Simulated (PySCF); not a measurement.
ClCrO2 (SMILES [O]=[Cr+](=[O])[Cl]), charge +1, singlet, geometry from GFN2-xTB (such geometries of metal compounds can be far from the true shape) (the multiplicity is a formal guess).

PySCF was given this input:
```python
from pyscf import gto, scf, dft

mol = gto.M(
    atom='''
Cr    0.30551309   -0.01734383    0.39439997
O     1.49897309   -0.68849015   -0.32476441
O    -0.54284806   -0.99267836    1.24350979
Cl   -0.88125379    0.81562353   -0.98915073
''',
    basis='pcseg-2',
    charge=1,
    verbose=4,
)

mf = dft.RKS(mol)
mf.xc = 'pbe'
mf = mf.density_fit(auxbasis='def2-universal-jkfit')
mf.kernel()
```

Problem. Give the total energy at the level DF-PBE/pcseg-2 (PySCF).

Solution. -1654.4133 Eh

Problem. Predict the nuclear repulsion energy from DF-PBE/pcseg-2.

Solution. 301.9355 Eh

Problem. Predict the HOMO energy from DF-PBE/pcseg-2.

Solution. -14.69 eV

Problem. Give the Mulliken (on the basis functions themselves) charges in atom order at the level DF-PBE/pcseg-2.

Solution. Cr1 1.14, O2 -0.14, O3 -0.14, Cl4 0.14

Problem. Estimate the HOMO-LUMO gap that DF-PBE/pcseg-2 returns for this input.

Solution. 1.62 eV

Problem. What is the computed number of basis functions (DF-PBE/pcseg-2)?

Solution. 150
